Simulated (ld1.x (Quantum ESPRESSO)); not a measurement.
# PBE TM dataset for tantalum (Ta), scalar-relativistic all-electron reference.

```json
{"Element": "tantalum (Ta)", "Generator": "ld1.x (Quantum ESPRESSO) 7.5", "Type": "norm-conserving Troullier–Martins (Kleinman–Bylander form)", "Functional": "PBE", "Relativity": "scalar-relativistic", "Frozen core": "[Kr] 4d10 4f14", "Valence charge": "13", "Reference configuration": "5s2 5p6 5d3 6s2 6p0", "Partial waves": "5s (bound): rc 1.50 bohr; 5d (bound): rc 2.65 bohr; 5p (bound): rc 1.75 bohr", "Local potential": "the p channel", "Core correction": "a·sin(br)/r model core inside 1.30 bohr"}
```

Occupied shells without a wave of their own: 6s. They enter only through the test configuration that unscreens the potential, and ld1.x also counts them in the model core charge.

All-electron outer shells of the reference configuration (PBE, scalar-relativistic, ld1.x):

```json
{"shell": "4d", "level (eV)": "-222.19", "outermost node (bohr)": "0.22", "outermost maximum (bohr)": "0.46"}
{"shell": "5s", "level (eV)": "-73.00", "outermost node (bohr)": "0.54", "outermost maximum (bohr)": "0.98"}
{"shell": "5p", "level (eV)": "-39.40", "outermost node (bohr)": "0.58", "outermost maximum (bohr)": "1.13"}
{"shell": "4f", "level (eV)": "-24.70", "outermost node (bohr)": "–", "outermost maximum (bohr)": "0.44"}
{"shell": "6s", "level (eV)": "-5.44", "outermost node (bohr)": "1.32", "outermost maximum (bohr)": "2.78"}
{"shell": "5d", "level (eV)": "-3.59", "outermost node (bohr)": "0.65", "outermost maximum (bohr)": "1.58"}
{"shell": "6p", "level (eV)": "-1.39", "outermost node (bohr)": "1.60", "outermost maximum (bohr)": "3.89"}
```

Problem. Does the generator finish with these settings?

Solution. No. ld1.x (Quantum ESPRESSO) 7.5 stopped with "run_pseudo: Errors in PS-KS equation": the pseudo-atom solver did not find the valence states with the expected number of nodes, which is the usual sign of a ghost state. Before that it printed "Warning: n=2, l=0 expected 1 nodes, found 2".

The calculation behind this lasted 0.61 s of wall time on one thread (processor not recorded).
